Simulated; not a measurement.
`[CH3][Mo](=[NH])(=[NH])[NH2]` + NH₃ → `[NH]=[Mo](=[NH])([NH2])[NH2]` + CH₄  (ligand exchange at a Mo–C bond)

Program: an electronic-structure code. Geometries: PBE0-D4/def2-TZVP. ΔE: electronic, gas phase. CBS: MP2 limit from def2 TZ/QZ plus the TZ coupled-cluster correction, frozen cores. This one scheme is used for every species. Functionals use def2-TZVPP. B3LYP here is the variant with VWN-RPA as its local correlation; programs differ in this. HSE06 is defined as in plane-wave codes. Elements past krypton have def2 core potentials. For Mo outer-core shells are correlated without core-valence functions, which leaves a few kJ/mol of doubt a bond. Each species was taken in one conformer, which may not be the lowest.

`[CH3][Mo](=[NH])(=[NH])[NH2]`:

Cartesian coordinates in Å:
```
C -0.832 1.549 -0.096
Mo 0.091 -0.360 -0.120
N 0.978 -0.399 -1.606
N -1.222 -1.483 -0.024
N 1.272 -0.525 1.409
H -0.060 2.321 -0.142
H -1.503 1.668 -0.948
H -1.407 1.657 0.827
H 1.196 -0.752 -2.527
H -1.808 -2.232 -0.366
H 2.273 -0.415 1.346
H 1.022 -1.030 2.246
```

NH₃:

Cartesian coordinates in Å:
```
N 0.058 -0.014 0.276
H 0.457 -0.794 -0.233
H -0.939 -0.024 0.099
H 0.425 0.832 -0.142
```

`[NH]=[Mo](=[NH])([NH2])[NH2]`:

Cartesian coordinates in Å:
```
N 1.521 -0.844 -0.588
Mo 0.072 -0.153 0.065
N -0.647 -1.022 1.381
N 0.526 1.620 0.727
N -1.239 -0.098 -1.374
H 2.265 -1.523 -0.657
H -0.723 -1.770 2.056
H 0.107 2.032 1.545
H 1.338 2.134 0.426
H -2.226 -0.239 -1.231
H -0.994 -0.138 -2.350
```

CH₄:

Z-matrix (Å, degrees):
```
C
H 1 1.090
H 1 1.090 2 109.5
H 1 1.090 2 109.5 3 -120.0
H 1 1.090 2 109.5 3 120.0
```

| level | ΔE (kJ/mol) | difference from CCSD(T)/CBS |
| --- | --- | --- |
| LDA (SPW92) | -72.5 | -12.0 |
| revPBE-D4 | -68.8 | -8.3 |
| r2SCAN-D4 | -70.7 | -10.2 |
| B97M-V | -70.1 | -9.6 |
| PBE0-D4 | -65.6 | -5.1 |
| B3LYP-D4 | -70.7 | -10.2 |
| r2SCANh-D4 | -69.3 | -8.8 |
| r2SCAN0-D4 | -67.4 | -6.9 |
| HSE06-D4 | -65.5 | -5.0 |
| BHLYP-D4 | -68.6 | -8.1 |
| CAM-B3LYP-D4 | -71.8 | -11.3 |
| ωB97X-V | -67.1 | -6.6 |
| ωB97M-V | -64.1 | -3.6 |
| B2PLYP | -69.1 | -8.6 |
| PBE-QIDH | -64.6 | -4.1 |
| PBE | -68.3 | -7.8 |
| revPBE | -66.9 | -6.4 |
| r2SCAN | -70.9 | -10.4 |
| PBE0 | -65.9 | -5.4 |
| B3LYP | -71.0 | -10.5 |
| r2SCANh | -69.5 | -9.0 |
| r2SCAN0 | -67.6 | -7.1 |
| CAM-B3LYP | -72.2 | -11.7 |
| LC-ωPBE | -69.1 | -8.6 |
| RPA@PBE/def2-TZVPP | -60.6 | -0.1 |
| HF/def2-SVP | -74.7 | -14.2 |
| MP2/def2-SVP | -73.3 | -12.8 |
| CCSD/def2-SVP | -68.7 | -8.2 |
| CCSD(T)/def2-SVP | -71.0 | -10.5 |
| HF/def2-TZVPP | -66.9 | -6.4 |
| MP2/def2-TZVPP | -63.6 | -3.1 |
| SCS-MP2/def2-TZVPP | -63.7 | -3.2 |
| CCSD/def2-TZVPP | -59.5 | 1.0 |
| CCSD(T)/def2-TZVPP | -60.9 | -0.4 |
| HF/def2-QZVPP | -66.6 | -6.1 |
| MP2/def2-QZVPP | -63.3 | -2.8 |
| SCS-MP2/def2-QZVPP | -63.5 | -3.0 |
| HF/CBS(def2) | -66.6 | -6.1 |
| MP2/CBS(def2) | -63.3 | -2.8 |
| CCSD/CBS(def2) | -59.2 | 1.3 |
| CCSD(T)/CBS | -60.5 | 0 |

Largest T1 diagnostic among the species: 0.022, so the coupled-cluster value is less sure than usual.

Leaving LDA and LC-ωPBE aside and taking each functional with its dispersion term where it has one, the values, not all of them listed here, spread over 8.8 kJ/mol, from BLYP-D4 to ωB97M-V. LDA lies −4.2 kJ/mol from PBE without D4. At CCSD(T), def2-SVP lies −10.5 kJ/mol from the extrapolated value and def2-TZVPP −0.4 kJ/mol. In def2-TZVPP, CCSD(T) changes the Hartree–Fock value by +6.1 kJ/mol (the triples alone add −1.3 kJ/mol) and MP2 changes it by +3.3 kJ/mol.

CCSD(T)/CBS has its own doubt, a few kJ/mol and more with outer-core shells, so smaller differences from it don't rank the levels.

Wall-clock times of runs on species here (4 to 12 atoms): BLYP-D4/def2-TZVPP single point (4 runs), 0.25 to 3.1 s each on 2 to 4 threads; CAM-B3LYP-D4/def2-TZVPP single point (4 runs), 0.35 to 4.9 s each on 2 to 4 threads; B3LYP-D4/def2-TZVPP single point (4 runs), 0.4 to 6.5 s each on 2 to 4 threads; B97M-V/def2-TZVPP single point (4 runs), 1 to 14 s each on 2 to 4 threads; CCSD(T)/def2-QZVPP single point (2 runs), 4.8 to 10 s each on 2 threads; CCSD(T)/def2-TZVPP single point (4 runs), 0.55 s to 9.8 min each on 2 to 4 threads. They ran on various AMD EPYC, Arm Neoverse and Intel Xeon processors (where recorded). Some hosts were shared, so the times are rough. The program was a development build.
